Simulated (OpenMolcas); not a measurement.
**4d2 ions of rising charge with 6 cyanide (C-bound) ligands in octahedral coordination**

```yaml
Program: OpenMolcas
Method: SS-CASPT2, IPEA 0.25 Eh, imaginary shift 0.1 Eh
Spin-orbit_coupling: RASSI with atomic mean-field integrals over the reference wave functions
```

The d shell is active; CASPT2 correlates the ligand valence shells and the outer metal core. Anionic complexes are neutralised by point charges behind the ligands. Distances were set from a Shannon-type radius of the metal (high-spin where two are listed, low-spin for CN, NH3 and NCH) plus a fixed donor radius (CN 1.38 Å). Ligand basis ANO-RCC-VDZP, DKH2 Hamiltonian. States (labels of O, the rotations of Oh). Energies in cm-1 above the lowest state or level, χT in cm3 K/mol; under a threefold ground state the first gap can be a small split of the lowest multiplet, not the spin-orbit step. Spin-only χT is S(S+1) / 2 for the spin of the ground state.

```json
{"Ion": "Nb3+", "Shell": "4d2", "R (Å)": "2.1", "Metal basis": "ANO-RCC-VDZP", "Outer charge (e at Å behind ligand)": "0.5 at 2.6", "Ground state": "3T1", "First state of that spin": "3T2 54730", "First gap with spin-orbit (degeneracies)": "2 (2, 3)", "χT at 300 K": "0.643", "First state of another spin": "2S+1 = 1: 3740", "Spin-only χT": "1.000"}
{"Ion": "Mo4+", "Shell": "4d2", "R (Å)": "2.03", "Metal basis": "ANO-RCC-VDZP", "Outer charge (e at Å behind ligand)": "0.33 at 2.8", "Ground state": "3T1", "First state of that spin": "3T2 58650", "First gap with spin-orbit (degeneracies)": "5 (2, 3)", "χT at 300 K": "0.504", "First state of another spin": "1T2 4790", "Spin-only χT": "1.000"}
{"Ion": "Tc5+", "Shell": "4d2", "R (Å)": "1.98", "Metal basis": "ANO-RCC-VTZP", "Outer charge (e at Å behind ligand)": "0.17 at 2.4", "Ground state": "3T1", "First state of that spin": "3T2 61670", "First gap with spin-orbit (degeneracies)": "7 (2, 3)", "χT at 300 K": "0.436", "First state of another spin": "2S+1 = 1: 3740", "Spin-only χT": "1.000"}
```

The rows also differ in their metal basis and outer charges, so part of each step comes from that.

χT departs most from the spin-only value for Tc5+, by -0.564 cm3 K/mol.

Roots that are degenerate in the reference are averaged as groups; the widest CASPT2 spread within a group is 640 cm-1 (the 3-fold group of multiplicity 1 near 58500 cm-1 above the lowest state of its run, Nb3+). Shifts and gaps below about the spread of the groups concerned are not significant. Over all roots computed the reference weight is 0.55 in Nb3+, 0.53 to 0.54 in Mo4+, 0.50 to 0.51 in Tc5+; a low but even weight reflects the number of correlated electrons. An orbital triplet at a regular site is open to Jahn-Teller coupling, which can distort the site and quench the lowest spin-orbit gaps and is left out. Ligand-to-metal charge-transfer states are missing. With cyanide B can be far above the real value. With no ligand orbital active B as a rule stays too high, so bands that hang on it stand too high and its fall with covalency is understated. With one d shell and no ligand orbital active, 10Dq can be off by a tenth or more. No π* orbital is active, which lowers the field, and the bond length is a model value, so 10Dq can be off either way by tens of per cent, and charge-transfer states below the high d-d states are missing. The least metal-like active orbital is 72 % on the metal (Löwdin) and no ligand orbital is active, so the numbers are rough (holds for Nb3+). The least metal-like active orbital is 68 % on the metal (Löwdin) and no ligand orbital is active, so the numbers are rough (holds for Mo4+). The least metal-like active orbital is 66 % on the metal (Löwdin) and no ligand orbital is active, so the numbers are rough (holds for Tc5+). No measured value stands beside these numbers; the geometry is a model, was not optimised and need not be the one that this ion takes.

A state without a sure symmetry label is named by its multiplicity alone.

Cost: 3 timed runs behind this (inputs of 13 atoms) took 4.8 to 6.8 min of wall time each, on one thread of Arm Neoverse V1. Launch command: `OMP_NUM_THREADS=1 MOLCAS_MEM=2457 MOLCAS_PROJECT=a pymolcas a.inp > a.log`. The hosts were shared with other jobs, which can slow a run.
